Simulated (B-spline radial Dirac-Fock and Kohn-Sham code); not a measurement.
**EELS cross sections of the Lr O3 (5p3/2) edge**

System: atomic lawrencium, configuration [Rn] 5f14 7s2 7p1. Calculated with a radial atomic solver, using the first Born approximation with generalised oscillator strengths from a Dirac-Hartree-Slater potential (longitudinal and transverse terms; continuum final states only, so no white lines or fine structure). The edge is taken at 305.5 eV (orbital energy of the model).

Input of the calculation (task.json; shells as n, l, electrons):

```json
{"items": [{
  "Z": 103,
  "q": 0,
  "cfg": [[1, 0, 2], [2, 0, 2], [2, 1, 6], [3, 0, 2], [3, 1, 6], [3, 2, 10], [4, 0, 2], [4, 1, 6], [4, 2, 10], [4, 3, 14], [5, 0, 2], [5, 1, 6], [5, 2, 10], [5, 3, 14], [6, 0, 2], [6, 1, 6], [7, 0, 2], [7, 1, 1]],
  "A": 266,
  "rrms": 5.9465,
  "do": "eels",
  "beams": [[60, 5], [60, 10], [60, 20], [60, 50], [80, 5], [80, 100], [100, 10], [100, 20], [100, 50], [120, 100], [200, 5], [200, 100], [300, 5], [300, 50]]
}]}
```

Launch: `python xray2_run.py task.json out`

Generalised oscillator strength df/dE of the whole subshell in 10⁻³ per eV, against momentum transfer:

```
q (1/a₀)  30 eV above  40 eV above  100 eV above  250 eV above
  0.0400         2.29         2.18          1.80          1.29
  0.0527         2.29         2.18          1.80          1.29
  0.0695         2.30         2.19          1.80          1.29
  0.0916         2.30         2.19          1.80          1.29
   0.121         2.30         2.19          1.80          1.29
   0.159         2.31         2.20          1.81          1.29
   0.210         2.32         2.21          1.81          1.30
   0.277         2.34         2.22          1.81          1.30
   0.365         2.38         2.25          1.82          1.30
   0.481         2.44         2.31          1.84          1.30
   0.634         2.56         2.41          1.88          1.31
   0.836         2.76         2.58          1.96          1.32
    1.10         3.11         2.90          2.14          1.33
    1.45         3.73         3.46          2.57          1.37
    1.91         4.69         4.40          3.50          1.47
    2.52         5.80         5.56          5.19          1.77
    3.33         6.08         6.06          7.13          2.57
    4.39         4.39         4.58          7.11          3.93
    5.78         1.99         2.14          4.22          4.07
    7.62        0.722        0.781          1.61          2.20
    10.0        0.122        0.137         0.325         0.637
    13.2      0.00482      0.00532        0.0194        0.0618
    17.5      0.00256      0.00270       0.00392       0.00748
    23.0     0.000843     0.000891       0.00124       0.00222
    30.3     0.000159     0.000175      0.000225      0.000342
    40.0     3.59e-05     3.87e-05      4.72e-05      6.55e-05
```

As q goes to zero the values tend to the optical oscillator strength. At 250 eV above the edge the largest value on this grid is at q = 5.78 per a₀; a free electron at rest would take up the loss of 555 eV at q = 6.39 per a₀, where the Bethe ridge forms once the loss is well above the edge energy.
